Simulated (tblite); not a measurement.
Species: C3H9FN2Si (charge +1 and doublet state).
Numbering: `[CH3:1][C@@H:2]1[CH2:3][NH+:4][Si@@H:5]([F:6])[NH:7]1` (hydrogens: H8, H9, H10 on C1; H11 on C2; H12, H13 on C3; H14 on N4; H15 on Si5; H16 on N7)

Structure optimised with GFN2-xTB, isolated species. This method treats the open shell by occupation alone, without spin polarisation.

Question: List the bond lengths, angles and torsions at this level.

Answer: 
```tsv
bond	length (Å)
C1–C2	1.536
C2–C3	1.530
C3–N4	1.414
N4–Si5	1.742
Si5–F6	1.588
Si5–N7	1.740
C2–N7	1.416
C1–H8, C1–H9, C1–H10	1.087
C2–H11	1.107
C3–H12	1.100
C3–H13	1.102
N4–H14	1.009
Si5–H15	1.436
N7–H16	1.009
```

Bonds in one row agree within 0.01 Å and their mean is given. A selection of angles:
```tsv
angle	degrees
C2–C1–H8	110.1
C2–C1–H9	110.5
H8–C1–H9	108.3
H8–C1–H10	109.4
C1–C2–C3	114.7
C1–C2–N7	112.8
C1–C2–H11	105.6
C3–C2–N7	107.4
C3–C2–H11	107.6
N7–C2–H11	108.5
C2–C3–N4	108.7
C2–C3–H12	111.9
C2–C3–H13	109.7
N4–C3–H12	110.9
N4–C3–H13	110.6
H12–C3–H13	105.1
C3–N4–Si5	117.5
C3–N4–H14	116.4
Si5–N4–H14	126.1
N4–Si5–F6	110.1
N4–Si5–N7	87.7
N4–Si5–H15	118.1
F6–Si5–N7	110.7
F6–Si5–H15	111.2
N7–Si5–H15	117.0
Si5–N7–H16	125.8
C2–N7–Si5	118.3
C2–N7–H16	115.8
```

Dihedral angles: C1–C2–C3–N4 -133° (anticlinal); C2–C3–N4–Si5 7° (synperiplanar); C3–N4–Si5–F6 -116° (anticlinal); N4–Si5–N7–C2 0° (synperiplanar); C1–C2–N7–Si5 131° (anticlinal).

Si5 (silicon bonded to F, 2 N and H) has angles from 87.7° to 118.1°. The 5-membered ring C2–C3–N4–Si5–N7 has internal angles of 87.7° to 118.3° (sum 540°, against 540° for a flat polygon); it is almost planar, 0.03 Å rms from its mean plane, widest ring torsion 7°. N7 (nitrogen bonded to C, Si and H) is planar (angles 125.8°, 118.3° and 115.8°, sum 360.0°, 0.01 Å off the plane of its three neighbours). N4 (nitrogen bonded to C, Si and H) is planar (angles 126.1°, 117.5° and 116.4°, sum 360.0°, 0.00 Å off the plane of its three neighbours).

Point group: C1 (no symmetry element, even within 0.4 Å). Its GFN2-xTB frequencies are all real (lowest 55 cm⁻¹). 3 starts were optimised and ended at 0.00, 0.00 and 0.02 kcal/mol (GFN2-xTB); the lowest of these is shown.

All values are computed, not measured.

Wall time of the runs with 16 atoms in the input: GFN2-xTB harmonic vibrations run, 0.52 s; GFN2-xTB geometry optimisation, 0.73 s. They ran on one thread of Arm Neoverse V1. This isn't a like-for-like benchmark. The hosts were shared with other jobs, which can slow a run.
